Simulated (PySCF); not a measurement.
All values below come from PBE-D3(BJ)/def2-TZVP // PBE0-D4/def2-SVP run with PySCF. Isolated molecules, 0 K electronic values unless said otherwise. One relaxed conformer stands for a flexible species; it need not be the lowest. 

Reference species (SMILES): `C[O][Sn]([O]C)([O]C)[O]C` (neutral, multiplicity 1).

The S1 oscillator strength is 0.000 and the HOMO comes out as -6.34 eV.

Changed species: `C[CH2][Sn]([CH2]C)([O]C)[O]C` (2 of 4 OCH3 replaced by C2H5; the reference has 0 of 4 OCH3 replaced by C2H5).

Problem. Predict the effect on the S1 oscillator strength and HOMO.

Solution. the S1 oscillator strength goes up by 0.014, to 0.014; the HOMO increases by 0.70 eV, to -5.64 eV.
